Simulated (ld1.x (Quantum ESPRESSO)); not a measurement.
# Configuration tests for neon (Ne) (ultrasoft)

ld1.x (Quantum ESPRESSO) 7.5 input, shortened:

```
&input
   title='Ne', zed=10., rel=1, dft='PBESOL', iswitch=3,
   config='[He] 2s2 2p5.5'
 /
 &inputp
   pseudotype=3, tm=.true., lloc=-1, rcloc=1.00,
   nlcc=.true., new_core_ps=.true., rcore=0.30,
   which_augfun='PSQ', rmatch_augfun_nc=.true.
 /
4
2S  1  0   2.00   0.00  0.35  0.35  0.0
2S  1  0   0.00  -2.85  0.35  0.35  0.0
2P  2  1   5.50   0.00  1.50  1.65  0.0
2P  2  1   0.00  -0.10  1.50  1.65  0.0
 &test
   configts(1)='2s2 2p5.5'
 /
```

Energies are relative to the spin-unpolarised reference configuration 2s2 2p5.5; without spin polarisation the order of configurations can differ from experiment.

```
valence configuration  charge  ΔE all-electron (eV)  error AE − PS (meV)
              2s2 2p6       0                -8.833                 -2.8
              2s2 2p5      +1                13.566                  -12
              2s2 2p4      +2                56.726                 -145
              2s1 2p6      +1                36.837                  -44
              2s2 2p3      +3               124.012                 -295
              2s2 2p2      +4               218.451                 +292
```

A Bessel basis up to 400 Ry misses an occupied level by 0.15 Ry, so cutoffs and ghosts were not judged.

Timing: the run behind this took 1.6 s on one thread (processor not recorded).
